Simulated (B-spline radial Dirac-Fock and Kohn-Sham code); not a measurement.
Model: relaxed Dirac-Fock hole states (ΔSCF) with Breit and QED corrections and a finite nucleus. Program: a radial B-spline solver. No correlation.

Question: An atom or ion in its tabulated ground configuration has these computed binding energies (the last is its least bound level). Which is it?

| level | binding energy (eV) |
| --- | --- |
| 2p3/2 | 24182.5 |
| 3p1/2 | 9264.4 |
| 3p3/2 | 7640.2 |
| 4s | 3860.7 |
| 4p3/2 | 3178.2 |
| 4d3/2 | 2852.6 |
| 4f | 2338.3 |

Answer: Lr⁴⁵⁺: Z = 103 with 58 electrons, [Kr] 4d10 4f12.

Question: Identify the element and charge state from the binding energies below (tabulated ground configuration; the least bound level is included).

| level | binding energy (eV) |
| --- | --- |
| M2 | 1107.8 |
| M3 | 1039.7 |
| N1 | 278.2 |
| N2 | 222.2 |
| N5 | 113.1 |
| O1 | 60.52 |
| O2,3 | 44.23 |

Answer: Cs³⁺: Z = 55 with 52 electrons, [Kr] 4d10 5s2 5p4.

Question: An atom or ion in its tabulated ground configuration has these computed binding energies (the last is its least bound level). Which is it?

```csv
level,binding energy (eV)
1s,138537.2
3s,7138.7
3p1/2,6716.6
3d3/2,4768.7
4d5/2,1118.3
4f5/2,712.4
6p3/2,132.9
```

Answer: Es⁸⁺: Z = 99 with 91 electrons, [Rn] 5f5. The hydrogen-like estimate √(E/Ry) = 100.9 for the K level lies 1.9 above Z (screening lowers it, relativity raises it); the outermost level, at 132.9 eV, fixes the charge.
